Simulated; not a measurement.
A geometry optimisation was started from the structure below. H8O3Si3 (intended: SMILES O[SiH2]O[SiH2]O[SiH3]), torsions set: O1-Si2-O3-Si4 = 0 deg, Si2-O3-Si4-O5 = 60 deg, O3-Si4-O5-Si6 = 120 deg.

```xyz
14

O      1.1406     1.1661     1.6233
Si     1.1542    -0.4994     2.0428
O     -0.1281    -1.3212     1.2392
Si    -0.9510    -0.1346     0.3029
O      0.1537     0.5512    -0.8234
Si    -0.4982     0.2261    -2.3818
H      1.2110     1.1754     0.6355
H      1.0458    -0.6483     3.5038
H      2.4338    -1.0875     1.6199
H     -1.4700     0.9220     1.1895
H     -2.0663    -0.7671    -0.4237
H     -0.6042    -1.2259    -2.5995
H      0.3990     0.7862    -3.4031
H     -1.8203     0.8572    -2.5253
```
Charge 0, spin multiplicity 1.

Q: Describe the outcome of relaxing it with PBE0/def2-TZVP, restricted.

A: After 122 energy evaluations the energy has fallen by 22.9 kcal/mol and the intended bonds are there. The end point (C1): minimum. The set torsions now read -42, 69, -63°.

Final geometry:
```xyz
14

O      1.7946     1.0197     0.7836
Si     1.2120    -0.0402     1.8916
O     -0.0511    -0.8969     1.3101
Si    -1.4255    -0.8229     0.4371
O     -1.1026    -0.5487    -1.1348
Si    -0.4841     0.4553    -2.2671
H      2.2893     0.6763     0.0379
H      0.7717     0.7938     3.0296
H      2.2457    -1.0288     2.2801
H     -2.2806     0.2740     0.9548
H     -2.0940    -2.1362     0.5356
H     -1.0057     0.0416    -3.5917
H      1.0001     0.3509    -2.2766
H     -0.8698     1.8623    -1.9901
```

Bonds are judged by distance (1.2 times the sum of covalent radii, 1.32 for bridging hydrogen, 1.5 where pieces are held stiffly; atoms across a flat four-ring of two O, N, S or halogen bridges, and doubly bridged s-block atoms, are not joined).
